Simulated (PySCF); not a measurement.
**[Ra(NH3)2]2+ at several levels of theory**

Computed with PySCF 2.14.0 (density fitting, no spin-orbit coupling) at the geometry relaxed with B3LYP:

```xyz
9
[Ra(NH3)2]2+ (singlet)
Ra   -0.1967   -1.5100   -0.0002
N     0.0320    0.2228    2.3083
H     0.8666    0.8243    2.3350
H    -0.7423    0.8879    2.4385
H     0.0699   -0.2727    3.2102
N     0.0273    0.2227   -2.3082
H     0.8884    0.1060   -2.8605
H    -0.7177    0.1020   -3.0082
H     0.0072    1.2333   -2.1148
```

| level | basis | state | HOMO (eV) | gap (eV) | charge on Ra1 (e) | dipole about the centre of mass (D) | largest force component (eV/Å) |
| --- | --- | --- | --- | --- | --- | --- | --- |
| B3LYP | Ra CRENBL with ECP78, N def2-SVP, H def2-SVP | singlet | -17.32 | 7.49 | 1.64 | 2.99 | 0.01 |
| PBE | the same | singlet | -16.06 | 5.87 | 1.60 | 3.16 | 0.35 |
| BP86 | the same | singlet | -16.16 | 6.10 | 1.61 | 3.15 | 0.37 |
| CAM-B3LYP | the same | singlet | -19.03 | 10.16 | 1.65 | 2.94 | 0.06 |
| PBE0 | the same | singlet | -17.61 | 8.13 | 1.66 | 2.99 | 0.12 |
| B3LYP | Ra cc-pVDZ-X2C, N x2c-SVPall, H x2c-SVPall | singlet | -17.39 | 7.30 | 1.54 | 2.91 | 0.13 |

Charges are Mulliken's, which hang on the basis. The relaxation used the grid (50, 194), these runs (75, 302) or, all-electron (x2c bases, spin-free X2C Hamiltonian), (99, 590).

(1) What does B3LYP with Ra CRENBL with ECP78, N def2-TZVP, H def2-TZVP give here?

Results:

(1) state singlet, HOMO (eV) -17.43, gap (eV) 7.57, charge on Ra1 (e) 1.79, dipole about the centre of mass (D) 2.92, largest force component (eV/Å) 0.48. Time: 9.4 s on 2 threads of Intel(R) Xeon(R) Platinum 8375C CPU @ 2.90GHz (Ice Lake), on a shared host, from free ions and atoms.
